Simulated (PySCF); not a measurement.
## Calculated properties of `C=CC(C=C)=N/N=C/C(F)(F)F`

C7H7F3N2.
Cartesian coordinates in Å at the GFN2-xTB level; atoms count from 1:
```
atom  x, y, z in Å
C1    -2.0556    1.9343    1.1377
C2    -1.0694    1.3363    0.4801
C3    -1.0497   -0.0491    0.0151
C4    -2.2619   -0.8540   -0.0481
C5    -2.2852   -2.1266   -0.4284
N6     0.0519   -0.5926   -0.3504
N7     1.2064   -0.1882   -0.6053
C8     2.3083   -0.2855    0.0185
C9     3.5643    0.1059   -0.6902
F10    3.4289    0.1797   -2.0162
F11    4.5658   -0.7574   -0.4429
F12    4.0176    1.3129   -0.2840
H13   -2.9691    1.4330    1.4071
H14   -1.9730    2.9629    1.4448
H15   -0.1600    1.8848    0.2620
H16   -3.1759   -0.3501    0.2256
H17   -3.2019   -2.6875   -0.4721
H18   -1.3823   -2.6413   -0.7096
H19    2.4311   -0.6084    1.0490
```

Some functional groups and rings: C=C double bond, CF3 group and C–F bond.

From GFN2-xTB geometry:

```yaml
Point_group_of_the_GFN2-xTB_geometry: C1
Rotational_constants_A_B_C_of_the_GFN2-xTB_geometry: 1.817, 0.401, 0.351 GHz
```

**PBE0/pcSseg-1 ground state and GIAO shieldings, non-relativistic (PySCF)**

```yaml
Dipole_moment: 3.99 D
HOMO_energy: -6.81 eV
LUMO_energy: -2.04 eV
HOMO–LUMO_gap: 4.77 eV
Lowest_Hirshfeld_atomic_charge: -0.11 e on F12
Highest_Hirshfeld_atomic_charge: +0.25 e on C9
13C_chemical_shifts_computed_TMS_as_zero_by_class: 135.6 (C2), 132.7 (C4), 130.7 (C5), 130.2 (C9), 127.5 (C1), 125.5 (C3), 113.7 (C8) ppm
1H_chemical_shifts_computed_TMS_as_zero_by_class: 6.68 (H16), 6.57 (H18), 6.43 (H19), 6.23 (H15), 6.03 (H17), 6.01 (H13), 5.91 (H14) ppm
Isotropic_shieldings_of_nuclei_other_than_C_and_H_by_class: -136 (N7), -90 (N6), 251 (F10/F11/F12) ppm
Mayer_bond_orders_between_heavy_atoms: C1–C2 1.93, C2–C3 1.09, C3–C4 1.03, C4–C5 1.96, C3–N6 1.62, N6–N7 1.27, N7–C8 1.69, C8–C9 0.99, C9–F10 1.03, C9–F11 0.99, C9–F12 0.99
```

Monoisotopic mass (most abundant isotopes): 176.0561 u.

The rotational constants make it an asymmetric top with κ = (2B − A − C)/(A − C) = -0.93, nearer the prolate limit (−1). With B = h/(8π²I), that is 505.379 GHz u Å² over I, the principal moments of inertia are 278.1, 1258.7 and 1441.1 u Å² (most abundant isotopes). A dipole of 3.99 D is allowed in C1, and pure rotational transitions are dipole-allowed. The dipole matches unit charges of opposite sign 0.83 Å apart (1 e·Å = 4.8032 D).

Isolated species at its GFN2-xTB geometry (one conformer only). NMR classes are plain means over equivalent atoms (diastereotopic ones count apart unless rotation or inversion swaps them), as if these changed places fast; in this geometry the members of some classes differ.

Timing: the PBE0/pcSseg-1 NMR shielding run behind this (19 atoms in its input) took 2.7 min of wall time on one thread (processor not recorded).
